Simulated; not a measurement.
Values are calculated unless marked as measured or tabulated.
All-electron atom: Sg+ in [Rn] 5f14 7s2 6d(up 2, down 1) (spins set by hand, not the high-spin state). Level of theory: scalar-relativistic Kohn-Sham, PBEsol, spin-polarised, spherical densities, finite nucleus; Fermi nuclear charge, rms radius 5.97 fm (estimated from 0.836 A^(1/3) + 0.57 fm) (a radial shooting solver on a logarithmic mesh with Libxc functionals).

Radial electron density D(r) = 4 pi r^2 rho(r):

```
   r/bohr * D(r) (the largest magnitude, 217, reaches the edge; | marks zero)
 0.001206 |              *
 0.001416 |                 *
 0.001648 |                   *
 0.001934 |                      *
 0.002251 |                         *
 0.002642 |                             *
 0.003076 |                                *
 0.003609 |                                   *
 0.004235 |                                     *
 0.004931 |                                       *
 0.005786 |                                        *
 0.006736 |                                        *
 0.007905 |                                       *
 0.009203 |                                     *
   0.0108 |                                   *
  0.01257 |                                  *
  0.01475 |                                  *
  0.01718 |                                    *
  0.02016 |                                        *
  0.02346 |                                              *
  0.02754 |                                                   *
  0.03231 |                                                      *
  0.03762 |                                                     *
  0.04415 |                                                  *
  0.05139 |                                             *
  0.06031 |                                           *
  0.07021 |                                             *
  0.08239 |                                                  *
  0.09592 |                                                      *
   0.1126 |                                                   *
    0.131 |                                           *
   0.1538 |                                    *
   0.1805 |                                    *
   0.2101 |                                       *
   0.2465 |                                        *
    0.287 |                                  *
   0.3368 |                       *
   0.3921 |                 *
   0.4601 |               *
   0.5357 |               *
   0.6286 |              *
   0.7318 |           *
   0.8588 |        *
   0.9997 |      *
    1.173 |    *
    1.377 |  *
    1.603 | *
    1.881 |*
     2.19 |*
     2.57 |*
    2.991 *
     3.51 *
    4.087 *
    4.796 *
    5.583 *
    6.552 *
    7.627 *
    8.951 *
```

D(r) has 5 maxima, at r = 0.00617, 0.0342, 0.0982, 0.233, 0.536 bohr, and minima at 0.0136, 0.0603, 0.168, 0.456 bohr, inside which lie 1.80, 10.60, 30.23, 63.07 electrons.

The run behind this needed 0.48 s of wall time on one thread (processor not recorded).
